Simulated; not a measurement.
Values are calculated unless marked as measured or tabulated.
Problem. Db5+, 100 electrons, occupied as [Rn] 5f14. Code: a radial shooting solver on a logarithmic mesh with Libxc functionals. Model: Dirac Kohn-Sham, relativistic LDA (MacDonald-Vosko exchange, VWN5 correlation), spin-unpolarised, spherical densities, finite nucleus; Fermi nuclear charge, rms radius 5.96 fm (estimated from 0.836 A^(1/3) + 0.57 fm).

Spin-orbit splittings of the eigenvalues, e(l+1/2) - e(l-1/2), with zeta = 2 splitting/(2l+1) and mean radii in bohr:

| shell | occ. | splitting (eV) | zeta (eV) | <r> j=l-1/2 | <r> j=l+1/2 |
|---|---|---|---|---|---|
| 2p | 6 | 7432 | 4955 | 0.03617 | 0.04826 |
| 3p | 6 | 1773 | 1182 | 0.1116 | 0.1332 |
| 3d | 10 | 329.0 | 131.6 | 0.1139 | 0.1199 |
| 4p | 6 | 492.5 | 328.3 | 0.2541 | 0.2945 |
| 4d | 10 | 85.21 | 34.08 | 0.2867 | 0.2979 |
| 4f | 14 | 24.45 | 6.987 | 0.2783 | 0.2836 |
| 5p | 6 | 134.0 | 89.37 | 0.5296 | 0.6130 |
| 5d | 10 | 19.66 | 7.864 | 0.6603 | 0.6877 |
| 5f | 14 | 3.388 | 0.9680 | 0.8771 | 0.9007 |
| 6p | 6 | ? | ? | 1.206 | 1.433 |

Estimate the 6p splitting.

Solution. 23.61 eV (zeta = 15.74 eV).

Time and hardware: the run behind this took 0.26 s on one thread (processor not recorded).
